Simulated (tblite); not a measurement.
Compound: CH₈AlAs₂F.
SMILES with atom numbers: `[H][As+:5]([H])([H])[Al@H-:3]([AsH:2][CH3:1])[F:4]` (hydrogens: H6, H7, H8 on C1; H9 on As2; H10 on Al3; H11, H12, H13 on As5)

Computed with GFN2-xTB (tblite), gas phase: L-BFGS steps from a force-field or distance-geometry start until the largest atomic force falls under 0.01 eV/Å.

Step 38: E = -458.0447 eV
```
atom  x, y, z in Å  |  force x, y, z in eV/Å
C1     -2.2337   -0.2770    0.2257   -0.009   0.031   0.047
As2    -1.6100    0.2007   -1.6030    0.046  -0.080  -0.090
Al3     0.1124    1.5487   -0.5994    0.091   0.054  -0.082
F4      1.3459    2.2803   -1.4313    0.008   0.000   0.024
As5     2.0303   -0.5266    0.4384   -0.089   0.056   0.001
H6     -2.5064   -1.3284    0.3204    0.068   0.044  -0.059
H7     -1.4979   -0.0226    0.9944    0.048  -0.072   0.026
H8     -3.1273    0.3157    0.4208   -0.036  -0.002   0.034
H9     -0.4620   -0.8417   -1.6746   -0.090   0.027   0.072
H10     0.0706    1.9885    0.8904   -0.023  -0.037   0.034
H11     3.3442   -0.7243   -0.2333   -0.010  -0.004  -0.055
H12     1.8185   -2.0111    0.4672    0.016  -0.027   0.005
H13     2.7110   -0.6017    1.7666   -0.021   0.011   0.042
```

Step 39: E = -458.0469 eV
```
atom  x, y, z in Å  |  force x, y, z in eV/Å
C1     -2.2272   -0.2731    0.2238    0.004   0.007   0.075
As2    -1.6057    0.1917   -1.6061   -0.002  -0.046  -0.138
Al3     0.1063    1.5484   -0.6031    0.108   0.085  -0.042
F4      1.3392    2.2923   -1.4238    0.016  -0.001   0.013
As5     2.0160   -0.5332    0.4376   -0.026   0.000   0.013
H6     -2.5021   -1.3222    0.3271    0.039   0.007  -0.076
H7     -1.4827   -0.0256    0.9858    0.046  -0.035   0.052
H8     -3.1171    0.3238    0.4237   -0.012   0.000   0.031
H9     -0.4537   -0.8412   -1.6721   -0.069  -0.006   0.076
H10     0.0616    1.9871    0.8894   -0.026  -0.049   0.014
H11     3.3324   -0.7245   -0.2369   -0.043   0.016  -0.046
H12     1.8245   -2.0228    0.4725    0.002   0.001   0.003
H13     2.7042   -0.6001    1.7642   -0.036   0.022   0.025
```

Step 40: E = -458.0490 eV
```
atom  x, y, z in Å  |  force x, y, z in eV/Å
C1     -2.2220   -0.2694    0.2231    0.024  -0.006   0.065
As2    -1.6026    0.1831   -1.6114   -0.040   0.007  -0.123
Al3     0.1032    1.5488   -0.6071    0.078   0.084  -0.003
F4      1.3350    2.3031   -1.4167    0.041   0.009  -0.009
As5     2.0033   -0.5378    0.4373    0.036  -0.055   0.024
H6     -2.4973   -1.3171    0.3307    0.012  -0.025  -0.083
H7     -1.4686   -0.0291    0.9786    0.031  -0.002   0.063
H8     -3.1098    0.3301    0.4276    0.021  -0.002   0.029
H9     -0.4493   -0.8413   -1.6674   -0.038  -0.047   0.073
H10     0.0548    1.9852    0.8885   -0.028  -0.058  -0.009
H11     3.3215   -0.7245   -0.2407   -0.076   0.035  -0.032
H12     1.8295   -2.0318    0.4770   -0.013   0.027   0.001
H13     2.6980   -0.5986    1.7628   -0.048   0.033   0.006
```

Step 41: E = -458.0511 eV
```
atom  x, y, z in Å  |  force x, y, z in eV/Å
C1     -2.2168   -0.2661    0.2235    0.046  -0.014   0.024
As2    -1.5999    0.1749   -1.6185   -0.060   0.061  -0.055
Al3     0.1031    1.5491   -0.6108    0.021   0.061   0.019
F4      1.3329    2.3150   -1.4091    0.069   0.022  -0.032
As5     1.9910   -0.5426    0.4374    0.070  -0.087   0.028
H6     -2.4925   -1.3132    0.3325   -0.007  -0.038  -0.082
H7     -1.4545   -0.0326    0.9729    0.007   0.022   0.060
H8     -3.1028    0.3357    0.4319    0.057  -0.008   0.028
H9     -0.4474   -0.8439   -1.6617   -0.006  -0.083   0.064
H10     0.0490    1.9831    0.8872   -0.028  -0.064  -0.026
H11     3.3091   -0.7235   -0.2457   -0.091   0.050  -0.021
H12     1.8341   -2.0397    0.4809   -0.026   0.040   0.001
H13     2.6905   -0.5957    1.7617   -0.052   0.039  -0.008
```

Problem. Estimate the geometry and energy of step 42. (The exact step hangs on the optimiser's Hessian estimate; all steps are aligned on step 41, rigid shifts and turns removed.)

Solution. E = -458.0536 eV, largest force 0.130 eV/Å
```
atom  x, y, z in Å  |  force x, y, z in eV/Å
C1     -2.2097   -0.2631    0.2247    0.067  -0.020  -0.035
As2    -1.5964    0.1666   -1.6268   -0.062   0.106   0.043
Al3     0.1055    1.5495   -0.6140   -0.038   0.028   0.017
F4      1.3320    2.3306   -1.4003    0.088   0.027  -0.047
As5     1.9772   -0.5498    0.4377    0.062  -0.086   0.023
H6     -2.4874   -1.3098    0.3336   -0.019  -0.033  -0.077
H7     -1.4384   -0.0364    0.9680   -0.022   0.038   0.047
H8     -3.0931    0.3424    0.4367    0.093  -0.019   0.030
H9     -0.4466   -0.8504   -1.6555    0.020  -0.106   0.051
H10     0.0423    1.9805    0.8851   -0.026  -0.066  -0.030
H11     3.2922   -0.7209   -0.2525   -0.081   0.059  -0.014
H12     1.8385   -2.0482    0.4851   -0.038   0.034   0.005
H13     2.6798   -0.5906    1.7604   -0.042   0.038  -0.014
```

The energy changes by -0.0025 eV. The first-order estimate −F·Δx gives -0.0033 eV and the mean of the old and new forces, exact on a quadratic surface, -0.0025 eV. The step makes an angle of 76° with the force vector and moves no atom by more than 0.018 Å.

The cost below is that of the whole relaxation. Time: 1.6 s. Hardware: Arm Neoverse N1, one thread, on a shared host.
